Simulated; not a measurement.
Two members of one family (Series InCl2X), computed with an electronic-structure code in the gas phase; def2 core potentials for In, no spin–orbit coupling. Binding counts from free atoms in the multiplicity of their measured ground term, without zero-point energy. A dash marks a value that wasn't run or was left out as unsound. The structures are stationary points that may keep the symmetry of their start. Remarks come from the PBE and PBE0 runs and from stability tests at other levels; not every state was tested. HOMO above LUMO (over both spins in singlets and doublets, within one spin in higher multiplets; at PBE or PBE0), or a gap under 0.15 eV within one spin, warns that the state may not be the lowest or that an electron is smeared out.

First: InCl2(vinyl) (singlet, charge 0, r2SCAN-D4/def2-SVP geometry).

```csv
atom,x (Å),y (Å),z (Å)
In1,0.3826,0.6682,-1.2552
Cl2,-0.1158,2.3114,-2.8512
Cl3,2.3402,-0.5459,-1.7367
C4,-0.6897,0.1654,0.5102
C5,-0.2331,-0.8201,1.2938
H6,-1.6050,0.7125,0.7659
H7,0.6796,-1.3825,1.0599
H8,-0.7588,-1.1090,2.2134
```

| level | HOMO (eV) | LUMO (eV) | gap (eV) | vertical IE (eV) | vertical triplet (eV) | binding per atom (eV) |
| --- | --- | --- | --- | --- | --- | --- |
| PBE-D4/def2-TZVP | -7.27 | -2.80 | 4.47 | 9.90 | 4.14 | 3.70 |
| r2SCAN-D4/def2-TZVP | -7.58 | -2.64 | 4.95 | – | 3.87 | 3.64 |
| PBE0-D4/def2-SVP | -8.44 | -1.87 | 6.57 | – | – | 3.65 |
| PBE0-D4/def2-TZVP | -8.55 | -2.00 | 6.56 | 10.37 | 4.01 | 3.64 |
| PBE0-D4/def2-TZVPD | -8.58 | -2.04 | 6.54 | – | – | 3.64 |

Remarks: gap within one spin near zero at PBE or PBE0 (+1 doublet).

Second: InCl2(nPr) (singlet, charge 0, r2SCAN-D4/def2-SVP geometry).

Cartesian coordinates in Å:
```
In -1.173 -1.982 0.836
Cl -0.557 -3.106 2.814
Cl -3.440 -2.369 0.315
C 0.140 -0.699 -0.307
C 0.049 0.768 0.121
C 0.982 1.656 -0.702
H -0.143 -0.831 -1.364
H 1.158 -1.099 -0.173
H 0.300 0.869 1.192
H -0.989 1.133 0.016
H 0.731 1.609 -1.773
H 0.910 2.709 -0.385
H 2.032 1.341 -0.589
```

Q: Estimate how these quantities change from the first to the second (second minus first).

A: 
```tsv
level	Δ HOMO (eV)	Δ LUMO (eV)	Δ gap (eV)	Δ vertical IE (eV)	Δ vertical triplet (eV)	Δ binding per atom (eV)
PBE-D4/def2-TZVP	0.32	0.18	-0.14	-0.44	-0.08	0.06
r2SCAN-D4/def2-TZVP	0.35	0.22	-0.13	–	0.33	0.07
PBE0-D4/def2-SVP	0.37	0.26	-0.11	–	–	0.09
PBE0-D4/def2-TZVP	0.41	0.23	-0.18	-0.50	0.41	0.08
PBE0-D4/def2-TZVPD	0.42	0.17	-0.25	–	–	0.08
```

Wall time of the runs with 8 to 13 atoms in the input: PBE0-D4/def2-SVP single point (2 runs), 1.7 to 3.5 s each on 2 threads; PBE-D4/def2-TZVP single point (6 runs), 2.3 to 11 s each on 2 threads; PBE0-D4/def2-TZVPD single point (4 runs), 5.5 to 33 s each on 2 threads, plus one NVIDIA H100 GPU for 2 of the runs; r2SCAN-D4/def2-TZVP single point (4 runs), 4.8 to 21 s each on 2 threads; PBE0-D4/def2-TZVP single point (6 runs), 6 to 28 s each on 2 threads; r2SCAN-D4/def2-SVP relaxation (2 runs), 16 to 36 s each on 2 threads. They ran on 2 threads of AMD EPYC 7R13, plus one NVIDIA H100 GPU for 2 of the runs. The times give a sense of scale, and aren't a controlled comparison. The hosts and some GPUs were shared, so the times are rough. The program was a development build.
